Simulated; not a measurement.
The numbers below are computed, except where a source is named.
Q: All-electron atom: Pu4+ in [Rn] 5f4. Code: a radial shooting solver on a logarithmic mesh with Libxc functionals. Model: Dirac Kohn-Sham, exchange-only LDA, spin-unpolarised, spherical densities, point nucleus; open shells fill j = l - 1/2 first. Some entries of the table are withheld. Estimate them.

| orbital | occ. | eigenvalue (Ry) | r(max) (bohr) |
|---|---|---|---|
| 1s1/2 | 2 | -8970.743 | 0.007800 |
| 2s1/2 | 2 | -1691.504 | 0.04695 |
| 2p1/2 | 2 | -1632.185 | 0.03331 |
| 2p3/2 | 4 | -1319.049 | 0.04252 |
| 3s1/2 | 2 | -432.0941 | 0.1327 |
| 3p1/2 | 2 | -405.1661 | 0.1227 |
| 3p3/2 | 4 | -332.6112 | 0.1410 |
| 3d3/2 | 4 | -290.3672 | 0.1081 |
| 3d5/2 | 6 | -275.8269 | 0.1130 |
| 4s1/2 | 2 | -113.5938 | 0.2950 |
| 4p1/2 | 2 | -101.4057 | 0.2907 |
| 4p3/2 | 4 | -82.26252 | 0.3260 |
| 4d3/2 | 4 | -62.97565 | 0.3133 |
| 4d5/2 | 6 | -59.48177 | 0.3234 |
| 4f5/2 | 6 | -34.08394 | 0.2732 |
| 4f7/2 | 8 | -33.15617 | 0.2776 |
| 5s1/2 | 2 | -27.76543 | 0.6089 |
| 5p1/2 | 2 | -22.94704 | 0.6251 |
| 5p3/2 | 4 | -18.25619 | 0.6977 |
| 5d3/2 | 4 | -11.21566 | 0.7494 |
| 5d5/2 | 6 | -10.51456 | 0.7729 |
| 6s1/2 | 2 | -6.44526 | 1.280 |
| 6p1/2 | 2 | -4.98853 | 1.386 |
| 6p3/2 | 4 | -4.14872 | 1.570 |
| 5f5/2 | 4 | (1) | 0.9633 |
| 5f7/2 | 0 | (2) | 0.9811 |
| 6d3/2 | 0 | -2.42539 | 1.983 |
| 6d5/2 | 0 | -2.34219 | 2.052 |
| 7s1/2 | 0 | -2.23896 | 2.793 |
| 7p1/2 | 0 | -1.82871 | 3.142 |
| 7p3/2 | 0 | -1.63955 | 3.497 |
| 6f5/2 | 0 | (3) | (4) |
| 6f7/2 | 0 | (5) | (6) |

A: 
(1) 5f5/2 eigenvalue (Ry): -3.07091
(2) 5f7/2 eigenvalue (Ry): -2.98070
(3) 6f5/2 eigenvalue (Ry): -1.09324
(4) 6f5/2 r(max) (bohr): 3.641
(5) 6f7/2 eigenvalue (Ry): -1.08488
(6) 6f7/2 r(max) (bohr): 3.687

The calculation behind this took 0.23 s (wall time) on one thread of Arm Neoverse V2. The host was shared with other jobs, which can slow a run.
